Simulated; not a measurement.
The phosphorus ion P12+, 3 electrons, occupied as [He] 3d1 (not the ground configuration). All-electron calculation, non-relativistic Kohn-Sham, PBEsol, spin-polarised, spherical densities, point nucleus; open shells are filled with parallel spins first. Program: a radial shooting solver on a logarithmic mesh with Libxc functionals.

Unscreened Slater integrals over Kohn-Sham orbitals (cm^-1). They are taken over the spin-up orbitals.

| integral | value |
|---|---|
| F0(3d,3d) | 245880 |
| F2(3d,3d) | 129920 |
| F4(3d,3d) | 84778 |
| F0(3d,1s) | 317230 |
| G2(3d,1s) | 2361.8 |
| F0(1s,1s) | 2004100 |

Derived for the open shells (J is the average intra-shell exchange parameter used in DFT+U). 3d: Racah B = F2/49 - 5 F4/441 = 1690 cm^-1, C = 35 F4/441 = 6728 cm^-1, C/B = 3.98, F4/F2 = 0.653, J = (F2 + F4)/14 = 15340 cm^-1.

Timing: the run behind this took 0.06 s of wall time on one thread (processor not recorded).
